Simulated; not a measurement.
Gas-phase reaction R1 + R2 → P1, each structure at its B3LYP-D3(BJ)/def2-TZVP stationary point, reached from a drawn start (curvature not checked).
R1: Cl4Ti (SMILES [Cl][Ti]([Cl])([Cl])[Cl]), charge 0, multiplicity 1.
R2: NH3 (SMILES N), charge 0, multiplicity 1.
P1, Cl4H3NTi (SMILES N.[Cl][Ti]([Cl])([Cl])[Cl]) (charge 0, multiplicity 1):
```json
[
 {"atom": "Ti", "x (Å)": "-0.5866", "y (Å)": "0.5752", "z (Å)": "-0.5730"},
 {"atom": "Cl", "x (Å)": "0.6325", "y (Å)": "2.1933", "z (Å)": "0.3460"},
 {"atom": "Cl", "x (Å)": "0.3352", "y (Å)": "-0.6400", "z (Å)": "-2.1924"},
 {"atom": "Cl", "x (Å)": "-1.8831", "y (Å)": "1.8448", "z (Å)": "-1.8381"},
 {"atom": "Cl", "x (Å)": "-2.1829", "y (Å)": "-0.3623", "z (Å)": "0.6605"},
 {"atom": "N", "x (Å)": "0.7649", "y (Å)": "-0.7495", "z (Å)": "0.7466"},
 {"atom": "H", "x (Å)": "0.5263", "y (Å)": "-1.7291", "z (Å)": "0.6296"},
 {"atom": "H", "x (Å)": "1.7404", "y (Å)": "-0.6251", "z (Å)": "0.4948"},
 {"atom": "H", "x (Å)": "0.6535", "y (Å)": "-0.5072", "z (Å)": "1.7260"}
]
```

P less R. No zero-point or thermal terms; no spin–orbit coupling. One arrangement of each flexible species, with no search for the lowest. No counterpoise correction.

Programs: an electronic-structure code with Gaussian orbitals. No computed number here is a measurement.

Question: One of these levels gives -12.34 kcal/mol for the reaction energy. Which?
(A) B3LYP/def2-TZVPPD
(B) SVWN5/def2-TZVPPD
(C) r2SCAN/def2-TZVPPD
(D) PBE0/def2-TZVPPD

Answer: A, B3LYP/def2-TZVPPD. The others give -23.19 (SVWN5/def2-TZVPPD), -17.45 (r2SCAN/def2-TZVPPD), -15.87 (PBE0/def2-TZVPPD)
